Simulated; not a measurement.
Relaxation of O4Si4 (start arrangement: cube, atoms in the order Si-O-Si-O-Si-O-Si-O). Method: PBE0/def2-SVP, restricted as run.

Input:
```yaml
crystal:
  periodic: [false, false, false]
  atoms:
    - { symbol: Si, position_ang: [-0.8875, -0.8875, -0.8875] }
    - { symbol: O, position_ang: [0.8875, -0.8875, -0.8875] }
    - { symbol: Si, position_ang: [0.8875, 0.8875, -0.8875] }
    - { symbol: O, position_ang: [-0.8875, 0.8875, -0.8875] }
    - { symbol: Si, position_ang: [-0.8875, 0.8875, 0.8875] }
    - { symbol: O, position_ang: [0.8875, 0.8875, 0.8875] }
    - { symbol: Si, position_ang: [0.8875, -0.8875, 0.8875] }
    - { symbol: O, position_ang: [-0.8875, -0.8875, 0.8875] }
basis:
  gaussian: { orbitals: def2-SVP }
hamiltonian:
  xc: pbe0
magnetization:
  spin_polarized: false
relax:
  f_tol: 0.004
  max_steps: 150
  escape_saddle: false
```

Output:

```
[...]
integrals: 0.10 GiB planned
1220 factors; integrals over basis functions are off by at most 4.2e-4 eV
mean field: 1.01 GiB planned
mean field evaluation 1: about -39654.2271 eV, gradient 7.3e1 eV
mean field evaluation 2: about -39642.8972 eV, gradient 1.1e2 eV
mean field evaluation 4: about -39663.2813 eV, gradient 8.2e-1 eV
mean field evaluation 8: about -39663.2541 eV, gradient 5.8e-2 eV
mean field -39663.25409961 eV, -1457.5977034416 hartree, gradient 4.5e-5 eV, S^2 0.000000; 0 other end points of the search recorded, 0 dependent functions left out
the calculation of the forces begins
reference -39663.25412654 eV, -1457.5977044309 hartree; 44, 44 occupied and 84, 84 virtual orbitals, 1220 factors
relax step   1: F+E_penalty+E_count = -39663.25409961 eV  Δ(F+E_penalty+E_count) = +0.000e0 eV  max|allowed force component| = 4.245e0 eV/Å  Δτ_max = 0.0000 Å  (25 SCF iters, accepted)
these checks for a lower state are left out or cut short: starts, cluster_reference, orbital_swaps, neighbouring_geometries, increment
integrals: 0.10 GiB planned
1220 factors; integrals over basis functions are off by at most 4.6e-4 eV
mean field: 1.01 GiB planned
mean field evaluation 16: about -39665.3713 eV, gradient 8.2e-1 eV
mean field -39665.35477540 eV, -1457.6749018530 hartree, gradient 9.3e-6 eV, S^2 0.000000; 0 other end points of the search recorded, 0 dependent functions left out
the calculation of the forces begins
reference -39665.35480134 eV, -1457.6749028060 hartree; 44, 44 occupied and 84, 84 virtual orbitals, 1220 factors
relax step   2: F+E_penalty+E_count = -39665.35477540 eV  Δ(F+E_penalty+E_count) = -2.101e0 eV  max|allowed force component| = 1.200e0 eV/Å  Δτ_max = 0.1174 Å  (32 SCF iters, accepted)
these checks for a lower state are left out or cut short: starts, cluster_reference, orbital_swaps, neighbouring_geometries, increment
integrals: 0.10 GiB planned
1220 factors; integrals over basis functions are off by at most 4.6e-4 eV
mean field: 1.01 GiB planned
mean field -39665.61596452 eV, -1457.6845003760 hartree, gradient 6.2e-6 eV, S^2 0.000000; 0 other end points of the search recorded, 0 dependent functions left out
the calculation of the forces begins
reference -39665.61599069 eV, -1457.6845013377 hartree; 44, 44 occupied and 84, 84 virtual orbitals, 1220 factors
relax step   3: F+E_penalty+E_count = -39665.61596452 eV  Δ(F+E_penalty+E_count) = -2.612e-1 eV  max|allowed force component| = 2.720e-1 eV/Å  Δτ_max = 0.0429 Å  (28 SCF iters, accepted)
these checks for a lower state are left out or cut short: starts, cluster_reference, orbital_swaps, neighbouring_geometries, increment
integrals: 0.10 GiB planned
1220 factors; integrals over basis functions are off by at most 4.6e-4 eV
mean field: 1.01 GiB planned
mean field evaluation 32: about -39665.6468 eV, gradient 2.5e0 eV
mean field -39665.63589730 eV, -1457.6852328921 hartree, gradient 1.7e-5 eV, S^2 0.000000; 0 other end points of the search recorded, 0 dependent functions left out
the calculation of the forces begins
reference -39665.63592370 eV, -1457.6852338624 hartree; 44, 44 occupied and 84, 84 virtual orbitals, 1220 factors
relax step   4: F+E_penalty+E_count = -39665.63589730 eV  Δ(F+E_penalty+E_count) = -1.993e-2 eV  max|allowed force component| = 4.249e-2 eV/Å  Δτ_max = 0.0185 Å  (27 SCF iters, accepted)
these checks for a lower state are left out or cut short: starts, cluster_reference, orbital_swaps, neighbouring_geometries, increment
integrals: 0.10 GiB planned
1220 factors; integrals over basis functions are off by at most 4.6e-4 eV
mean field: 1.01 GiB planned
mean field -39665.63643375 eV, -1457.6852526064 hartree, gradient 8.1e-6 eV, S^2 0.000000; 0 other end points of the search recorded, 0 dependent functions left out
the calculation of the forces begins
reference -39665.63646012 eV, -1457.6852535753 hartree; 44, 44 occupied and 84, 84 virtual orbitals, 1220 factors
relax step   5: F+E_penalty+E_count = -39665.63643375 eV  Δ(F+E_penalty+E_count) = -5.365e-4 eV  max|allowed force component| = 6.079e-3 eV/Å  Δτ_max = 0.0028 Å  (29 SCF iters, accepted)
these checks for a lower state are left out or cut short: starts, cluster_reference, orbital_swaps, neighbouring_geometries, increment
integrals: 0.10 GiB planned
1220 factors; integrals over basis functions are off by at most 4.6e-4 eV
mean field: 1.01 GiB planned
mean field -39665.63644192 eV, -1457.6852529065 hartree, gradient 2.3e-5 eV, S^2 0.000000; 0 other end points of the search recorded, 0 dependent functions left out
the calculation of the forces begins
reference -39665.63646829 eV, -1457.6852538755 hartree; 44, 44 occupied and 84, 84 virtual orbitals, 1220 factors
relax step   6: F+E_penalty+E_count = -39665.63644192 eV  Δ(F+E_penalty+E_count) = -8.167e-6 eV  max|allowed force component| = 3.636e-4 eV/Å  Δτ_max = 0.0003 Å  (19 SCF iters, accepted)
integrals: 0.10 GiB planned
1220 factors; integrals over basis functions are off by at most 4.6e-4 eV
mean field: 1.01 GiB planned
mean field evaluation 64: about -39665.6364 eV, gradient 2.0e-3 eV
mean field -39665.63644192 eV, -1457.6852529065 hartree, gradient 2.3e-5 eV, S^2 0.000000; 1 other end points of the search recorded, 0 dependent functions left out
the calculation of the forces begins
reference -39665.63646829 eV, -1457.6852538755 hartree; 44, 44 occupied and 84, 84 virtual orbitals, 1220 factors
Total energy: -39665.63646829 eV, -1457.6852538755 hartree
Atom 0 at    -0.985091    -0.985091    -0.985091 Å, force    -0.000364    -0.000364    -0.000364 eV/Å
Atom 1 at     0.866131    -0.866131    -0.866131 Å, force     0.000026    -0.000026    -0.000026 eV/Å
Atom 2 at     0.985091     0.985091    -0.985091 Å, force     0.000364     0.000364    -0.000364 eV/Å
Atom 3 at    -0.866131     0.866131    -0.866131 Å, force    -0.000026     0.000026    -0.000026 eV/Å
Atom 4 at    -0.985091     0.985091     0.985091 Å, force    -0.000364     0.000364     0.000364 eV/Å
Atom 5 at     0.866131     0.866131     0.866131 Å, force     0.000026     0.000026     0.000026 eV/Å
Atom 6 at     0.985091    -0.985091     0.985091 Å, force     0.000364    -0.000364     0.000364 eV/Å
Atom 7 at    -0.866131    -0.866131     0.866131 Å, force    -0.000026    -0.000026     0.000026 eV/Å
Dipole moment:    -0.000000     0.000000     0.000000 e Å
```

Vibrations at the relaxed geometry, end of the output:

```
Total energy: -39665.63649087 eV, -1457.6852547052 hartree
Atom 0 at    -0.985090    -0.985090    -0.985090 Å, force    -0.000380    -0.000380    -0.000380 eV/Å
Atom 1 at     0.866131    -0.866131    -0.866131 Å, force     0.000028    -0.000028    -0.000028 eV/Å
Atom 2 at     0.985090     0.985090    -0.985090 Å, force     0.000380     0.000380    -0.000380 eV/Å
Atom 3 at    -0.866131     0.866131    -0.866131 Å, force    -0.000028     0.000028    -0.000028 eV/Å
Atom 4 at    -0.985090     0.985090     0.985090 Å, force    -0.000380     0.000380     0.000380 eV/Å
Atom 5 at     0.866131     0.866131     0.866131 Å, force     0.000028     0.000028     0.000027 eV/Å
Atom 6 at     0.985090    -0.985090     0.985090 Å, force     0.000380    -0.000380     0.000380 eV/Å
Atom 7 at    -0.866131    -0.866131     0.866131 Å, force    -0.000028    -0.000028     0.000027 eV/Å
Dipole moment:    -0.000000    -0.000000    -0.000000 e Å
Vibrations: 290.71 290.71 343.59 343.59 343.59 401.41 401.41 401.41 422.41 422.41 589.18 593.40 593.40 593.40 675.58 675.58 675.58 694.51 cm⁻¹, zero-point energy 0.542546 eV
```

Outcome: the network of the start is kept, and the end is three-dimensional, 12 bonds (4 O with 3 neighbours, 4 Si with 3 neighbours); minimum. The multiplicity was held at 1; other spin states were not compared, and one may lie lower. Another start of this set ends 9.01 kcal/mol lower at this level (three-dimensional, 8 bonds (4 O with 2 neighbours, 4 Si with 2 neighbours); D2d). Bonds are judged by distance (1.2 times the sum of covalent radii, 1.32 for bridging hydrogen, 1.5 where pieces are held stiffly; atoms across a flat four-ring of two O, N, S or halogen bridges, and doubly bridged s-block atoms, are not joined).
